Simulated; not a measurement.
One change: `CBSCN` becomes `CBSCF`.

PBE0-D4/def2-TZVP geometries, multiplicity 1. Each molecule was computed in one conformer, which needn't be the lowest.

```json
{"property": "LUMO energy (B3LYP/def2-TZVPP) / eV", "`CBSCN`": "-0.90"}
{"property": "size of the dipole moment (PBE/def2-TZVPP) / D", "`CBSCN`": "0.65"}
{"property": "HOMO energy (B3LYP/def2-TZVPP) / eV", "`CBSCN`": "-6.81"}
{"property": "HOMO–LUMO gap (ωB97M-V/def2-TZVPP) / eV", "`CBSCN`": "10.49"}
{"property": "LUMO energy (PBE0/def2-TZVPP) / eV", "`CBSCN`": "-0.71"}
{"property": "LUMO energy (PBE/def2-TZVPP) / eV", "`CBSCN`": "-1.63"}
```

Problem. Give the same properties after the change, and the shifts. (Estimate.)

Solution. The program gave:
| property | `CBSCF` | shift |
| --- | --- | --- |
| LUMO energy (B3LYP/def2-TZVPP) / eV | -1.12 | -0.22 |
| size of the dipole moment (PBE/def2-TZVPP) / D | 1.40 | 0.75 |
| HOMO energy (B3LYP/def2-TZVPP) / eV | -7.88 | -1.07 |
| HOMO–LUMO gap (ωB97M-V/def2-TZVPP) / eV | 11.36 | 0.87 |
| LUMO energy (PBE0/def2-TZVPP) / eV | -0.93 | -0.22 |
| LUMO energy (PBE/def2-TZVPP) / eV | -1.87 | -0.24 |

With PBE0 the HOMO falls by 1.09 eV and the LUMO falls by 0.22 eV, so the gap widens by about 0.87 eV. PBE moves the HOMO by -1.23 eV and ωB97M-V by -1.04 eV. Dipoles are sizes alone; their direction can turn.

B3LYP here is the variant with VWN-RPA as its local correlation; programs differ in this.

Positive LUMOs are unbound, so they and the gaps depend on the basis.

Wall-clock times of runs on species here (11 to 13 atoms): PBE0-D4/def2-TZVPP single point (2 runs), 2.5 to 2.8 s each; wB97M-V/def2-TZVPP single point (2 runs), 9.5 to 11 s each; PBE0-D4/def2-TZVP relaxation (2 runs), 39 to 41 s each. They ran on 4 threads of Arm Neoverse V1 or Arm Neoverse V2. The hosts were shared, so the times are rough. The program was a development build.
